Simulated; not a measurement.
The beryllium ion Be2+, configuration [He].

Method: scalar-relativistic Kohn-Sham, PBE, spin-polarised, spherical densities, finite nucleus; Fermi nuclear charge, rms radius 2.519 fm; computed with a radial shooting solver on a logarithmic mesh with Libxc functionals.

Energy parts (hartree):
part                     energy
total                 -13.62232
kinetic                13.58377
electron-nucleus      -29.46158
Hartree                 4.53052
exchange-correlation   -2.27503

Orbitals (lengths in bohr, moments of r in powers of bohr):
orbital,occ.,eigenvalue (hartree),<r^2>
1s,2,-4.86130,0.2370

The highest occupied level is 1s at -132.28 eV. The electron density at the nucleus is 34.98 e/bohr^3 (large components only).

Timing: the calculation behind this took 0.06 s of wall time on one thread of Arm Neoverse N1. The host was shared with other jobs.
